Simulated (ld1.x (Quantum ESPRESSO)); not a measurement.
# actinium: PAW pseudisation with LDA (PZ), scalar-relativistic reference atom.

* Element: actinium
* Generator: ld1.x (Quantum ESPRESSO) 7.5
* Type: PAW
* Functional: LDA (PZ)
* Relativity: scalar-relativistic
* Frozen core: [Xe] 4f14 5d10
* Valence charge: 11
* Reference configuration: 5f0 6s2 6p6 6d1 7s0 7p0 (charge +2)
* Partial waves: 6s (bound): rcut 2.00, rcutus 2.60 bohr; 7s (bound, empty): rcut 2.00, rcutus 2.60 bohr; 6p (bound): rcut 2.85, rcutus 3.65 bohr; 7p (bound, empty): rcut 2.85, rcutus 3.65 bohr; 6d (bound): rcut 3.00, rcutus 3.80 bohr; 6d channel at -0.3 Ry: rcut 3.00, rcutus 3.80 bohr; 5f (bound, empty): rcut 1.85, rcutus 2.45 bohr; 5f channel at -0.45 Ry: rcut 1.85, rcutus 2.45 bohr
* Local potential: all-electron potential smoothed inside 2.05 bohr (lloc = -1)
* Core correction: a·sin(br)/r model core, default radius (ld1.x builds one for every PAW set, though the input has nlcc=.false.)
* Augmentation charge: PSQ, inside the norm-conserving radii

All-electron outer shells of the reference configuration (LDA (PZ), scalar-relativistic, ld1.x):

```
shell  level (eV)  outermost node (bohr)  outermost maximum (bohr)
   5p     -187.82                   0.43                      0.75
   5d      -92.87                   0.45                      0.86
   6s      -53.41                   0.83                      1.45
   6p      -32.69                   0.95                      1.75
   7s      -14.16                   1.87                      3.40
   6d      -13.56                   1.17                      2.49
   5f      -12.38                   0.47                      1.25
   7p       -9.68                   2.31                      4.31
```

Calculated quality:

| Property | Result |
| --- | --- |
| Configuration tests | test run stopped at test 1 of 9 (negative rho) |
| Lowest eigenvalue of the overlap operator | -0.24 (d channel); it is negative, so in a basis up to 400 Ry S is not positive definite and the file is unfit for use |
| Density cutoff estimated by the generator | 163 Ry |

The ghost test of this file was not conclusive. Its overlap operator is not positive definite in a basis up to 400 Ry (lowest eigenvalue s -0.09, d -0.24), so the file is unfit for use: the generalised eigenproblem breaks down once the basis is large enough, and its test numbers describe a broken file.

Generation and tests took about 1.6 s on one core of a shared server CPU.
